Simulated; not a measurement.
The gradient vanishes at this geometry of O2Zn2 (point group D2h).

```xyz
4

Zn     0.0000     1.1800     0.0000
O      1.4792     0.0000     0.0000
Zn     0.0000    -1.1800     0.0000
O     -1.4792     0.0000     0.0000
```
Charge 0, spin multiplicity 1.

A frequency calculation with B3LYP (VWN5)-D3(BJ)/def2-TZVP, restricted as run follows. What does it show?

Minimum. Harmonic wavenumbers (cm⁻¹): 212, 278, 394, 448, 573, 624. The finite-difference Hessian keeps the D3 coordination weights fixed. The multiplicity was held at 1; other spin states were not compared, and one may lie lower.
